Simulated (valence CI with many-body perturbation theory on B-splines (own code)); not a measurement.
The numbers below are computed, except where a source is named.
Es86+ in three bases

Method: relativistic CI+MBPT: three valence electrons over a frozen Dirac-Fock core [Ne], a basis of 9 s, 9 p, 8 d, 6 f, 3 g, 1 h functions for each j, with the one-electron correlation potential Σ1, the two-electron term Σ2, the three-electron term Σ3, Breit, model QED; selected CI, second order for the rest, scaled by the run's own slope (own B-spline code, finite nucleus).

The last digits are not significant, and no measured levels were compared; by estimate large intervals hold to a few tenths of a per cent, small ones and those within an open d or f shell to about a per cent.

The reference run has the lowest level (3s^2 3p1/2) J=1/2 and an ionisation energy of 14026.9 eV. Its largest variational space holds 8380 state functions.

Levels are named by their leading jj configuration (3d3/2^4 stands for four electrons in 3d with j = 3/2), which in mixed levels can hold well under half, so a name can repeat and another be missing. Letters in brackets count levels of one name in rising energy.

Changed runs:
A. basis 6 s, 6 p, 5 d, 3 f, 1 g
B. basis 5 s, 5 p, 4 d, 2 f

Excitation energies of the reference run in cm⁻¹, and shifts in cm⁻¹:

| Level | Reference | A | B |
| --- | --- | --- | --- |
| (3s 3p1/2^2) J=1/2 | 2229030 | -82 | -167 |
| (3s^2 3p3/2) J=3/2 | 12417600 | -35 | -140 |
| (3s 3p1/2 3p3/2) J=3/2 [a] | 14260200 | -245 | -793 |
| (3s 3p1/2 3p3/2) J=5/2 | 14483200 | -15 | -198 |
| (3s 3p1/2 3p3/2) J=3/2 [b] | 14659400 | -30 | -201 |
| (3s 3p1/2 3p3/2) J=1/2 | 14839400 | -16 | -46 |
| (3s^2 3d3/2) J=3/2 | 15232300 | +296 | +911 |
| (3s 3p1/2 3d3/2) J=3/2 [a] | 16695500 | -145 | -556 |
| (3s 3p1/2 3d3/2) J=5/2 | 16938000 | +125 | +125 |
| (3p1/2^2 3p3/2) J=3/2 | 16938200 | -111 | -304 |
| (3s 3p1/2 3d3/2) J=1/2 | 17278000 | +219 | +470 |
| (3s 3p1/2 3d3/2) J=3/2 [b] | 17439500 | +224 | +769 |
| Ionisation energy (eV) | 14026.9 | -0.022 | -0.086 |

Cost: 3 timed runs behind this took 9.1 to 16 s of wall time each, on one thread of Arm Neoverse V1. The hosts were shared with other jobs.
